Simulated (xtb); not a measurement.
The xtb input:
```
$ xtb mol.xyz --gfn 2 --opt vtight --json

# file mol.xyz
5

Se     0.05009628    -0.02449342     0.50238794
Cl     1.03682315    -1.27542824    -0.73475871
Cl     1.80174088     1.45719467     0.45686759
Cl    -0.99133519     1.31254129    -0.80649510
Cl    -1.83557665    -1.48999374     0.48504238
```

**Question.** What does this run give for the dipole moment, HOMO-LUMO gap, total energy at the end of the optimisation?

**Answer.** 
The dipole moment is 0.98 D and the HOMO-LUMO gap is 2.61 eV. The total energy at the end of the optimisation comes out as -21.430087 Ha.
